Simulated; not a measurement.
A search over several starts for the lowest SCF solution of C₃H₉S₃Tb⁺, that is Tb(SMe)3 with one electron fewer at the given spin, in a small basis.

```yaml
crystal:
  periodic: [false, false, false]
  atoms:
    - {symbol: Tb, position_ang: [0.250585, 0.919967, 0.517305]}
    - {symbol: S, position_ang: [2.710057, 0.314991, 0.777532]}
    - {symbol: C, position_ang: [2.262718, -0.681869, -0.696320]}
    - {symbol: H, position_ang: [1.173229, -0.667559, -0.978502]}
    - {symbol: H, position_ang: [2.477396, -1.747397, -0.526758]}
    - {symbol: H, position_ang: [2.812351, -0.336178, -1.583312]}
    - {symbol: S, position_ang: [-0.220363, 2.973704, -0.879782]}
    - {symbol: C, position_ang: [-1.993159, 2.506424, -0.770152]}
    - {symbol: H, position_ang: [-2.181808, 1.598972, -0.150335]}
    - {symbol: H, position_ang: [-2.393452, 2.286643, -1.769781]}
    - {symbol: H, position_ang: [-2.571598, 3.326442, -0.321313]}
    - {symbol: S, position_ang: [-1.495935, -0.954491, 0.543690]}
    - {symbol: C, position_ang: [-0.377845, -2.185061, 1.333862]}
    - {symbol: H, position_ang: [0.613530, -1.765637, 1.588054]}
    - {symbol: H, position_ang: [-0.226533, -3.036341, 0.653837]}
    - {symbol: H, position_ang: [-0.839173, -2.552601, 2.261976]}
basis:
  gaussian: {orbitals: def2-SVP}
total_charge: 1
magnetization: {spin_polarized: true, initial_magnetization: 7}
hamiltonian: {xc: pbe0, dispersion: d4}
output: {orbitals: {seedname: orbitals}}
```

```sh
$ dft run in.yaml --threads 4 --pin off --events-out ev --progress --plain --max-ram 6963MiB
```

It prints (some lines left out):

```
Functional definition: PBE0
basis functions trapped inside cores are left out: 1
2138 factors; integrals over basis functions are off by at most 1.3e-3 eV
mean field evaluation 1: about -58125.6524 eV, gradient 5.0e1 eV
mean field evaluation 2: about -58105.6636 eV, gradient 1.2e2 eV
mean field evaluation 4: about -58137.6440 eV, gradient 2.1e1 eV
mean field evaluation 8: about -58138.9961 eV, gradient 5.8e0 eV
mean field evaluation 16: about -58139.6153 eV, gradient 6.3e-1 eV
mean field evaluation 32: about -58138.4069 eV, gradient 1.1e1 eV
mean field evaluation 64: about -58139.5903 eV, gradient 4.3e-1 eV
mean field evaluation 96: about -58139.6066 eV, gradient 2.7e-2 eV
mean field -58139.61970197 eV, -2136.5916155978 hartree, gradient 7.5e-6 eV, S^2 15.763401; 8 other end points of the search recorded, 0 dependent functions left out
reference -58139.61976663 eV, -2136.5916179740 hartree; 59, 52 occupied and 159, 166 virtual orbitals, 2138 factors
Total energy: -58140.00400534 eV, -2136.6057384861 hartree
```

It took 2 min on 4 threads of Intel Xeon 6975P-C on a shared host, peak host memory 1.5 GiB.

Other converged states that the search met: 0.01 eV higher (⟨S²⟩ = 15.76).

In the def2 sets Tb takes a core potential; there is no spin–orbit coupling. With an open 4f shell the SCF may have ended on a state above the lowest.
